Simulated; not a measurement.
A set of 12 reactions (atomization), with CCSD(T)/CBS values in kJ/mol:

| reaction | ΔE |
| --- | --- |
| `[OH][GeH2][CH2][SiH](O)Cl` → C• + Cl• + Ge• + 7 H• + 2 O• + Si• | 4614.4 |
| `C[Se][Se][SiH3]` → C• + 6 H• + 2 Se• + Si• | 3098.6 |
| `[C-]#[N+]c1ccccc1` → 7 C• + 5 H• + N• | 6437.0 |
| `C=C1[Se]B1O` → B• + 2 C• + 3 H• + O• + Se• | 3342.5 |
| `[OH][GeH]([F])[SH]` → F• + Ge• + 3 H• + O• + S• | 2300.3 |
| `[I][GaH][I]` → Ga• + H• + 2 I• | 849.4 |
| `[O]1[SiH2][GeH2]1` → Ge• + 4 H• + O• + Si• | 2098.3 |
| `CBBF` → 2 B• + C• + F• + 5 H• | 3392.2 |
| `BC(C)Br` → B• + Br• + 2 C• + 6 H• | 3581.4 |
| `BC(F)[SiH2][SiH3]` → B• + C• + F• + 8 H• + 2 Si• | 4230.4 |
| `C1=COCCC1` → 5 C• + 8 H• + O• | 5932.4 |
| `NC1(O)C=N1` → 2 C• + 4 H• + 2 N• + O• | 3538.6 |

Calculated with an electronic-structure code (gas phase, PBE0-D4/def2-TZVP geometries, no zero-point term in ΔE). CCSD(T)/CBS adds triple-zeta CCSD(T) − MP2 to the extrapolated MP2 energy (def2 sets, frozen cores). This one scheme is used for every species, atoms too. Functionals use def2-TZVPP. Open shells (•) are unrestricted, without spin–orbit coupling. Spin–orbit coupling would lower the free atoms: a little for B, C, Cl, F, O, S, Si; clearly for Br, Ga, Ge, Se; strongly for I. Elements past krypton have def2 core potentials. Bonds to Br, Ga, Ge, I, Se are less sure, by a few kJ/mol each and by 10 to 20 or more in all where they break to atoms, as the def2 sets lack core-valence functions. Scalar relativity is left out up to krypton. Each species was taken in one conformer, which may not be the lowest. Close contacts that the SMILES don't draw, and that count in the energies: Br···B 2.28 Å in `BC(C)Br`.

(1) Give the mean, mean absolute and largest difference (level minus CCSD(T)/CBS, kJ/mol) for: PBE-D4, r2SCAN-D4, ωB97X-V, B2PLYP, PBE, HF/def2-TZVPP, MP2/def2-TZVPP, CCSD/def2-TZVPP, CCSD(T)/def2-TZVPP, MP2/def2-QZVPP, SCS-MP2/def2-QZVPP, HF/CBS(def2), MP2/CBS(def2), CCSD/CBS(def2). (An estimate is asked.)

The largest T1 diagnostic in the set is 0.014, for `[O]1[SiH2][GeH2]1` (customary mark 0.02).

CCSD(T)/CBS is a level of theory with its own doubt, and the functionals carry their triple-zeta basis error, so these figures describe this set and don't rank the functionals.

## Answers

(1) The calculation gave: 
```csv
level,mean,mean absolute,largest
PBE-D4,85.8,91.2,321.2
r2SCAN-D4,18.5,25.6,71.8
ωB97X-V,9.0,15.2,39.0
B2PLYP,-39.9,40.3,-96.2
PBE,64.1,81.4,285.2
HF/def2-TZVPP,-1008.2,1008.2,-1777.3
MP2/def2-TZVPP,-20.5,35.3,-84.7
CCSD/def2-TZVPP,-157.0,157.0,-305.0
CCSD(T)/def2-TZVPP,-94.7,94.7,-163.1
MP2/def2-QZVPP,35.2,45.4,152.1
SCS-MP2/def2-QZVPP,12.5,18.2,62.9
HF/CBS(def2),-1003.6,1003.6,-1770.2
MP2/CBS(def2),74.2,74.2,219.4
CCSD/CBS(def2),-62.3,62.3,-141.9
```

Wall times of runs on species here (4 to 14 atoms): PBE-D4/def2-TZVPP single point (12 runs), 1.4 to 6 s each on 2 to 4 threads, plus one NVIDIA H100 GPU for 2 of the runs; r2SCAN-D4/def2-TZVPP single point (12 runs), 2.4 to 11 s each on 2 to 4 threads, plus one NVIDIA H100 GPU for 2 of the runs; PBE0-D4/def2-TZVP relaxation (12 runs), 18 s to 1.9 min each on 2 to 4 threads, plus one NVIDIA H100 GPU for 2 of the runs; PBE0-D4/def2-TZVP vibrational analysis (9 runs), 56 s to 3.4 min each on 2 to 4 threads, plus one NVIDIA H100 GPU for one of the runs. They ran on various AMD EPYC, Arm Neoverse and Intel Xeon processors (where recorded). Some hosts and some GPUs were shared, so the times are rough. The program was a development build.
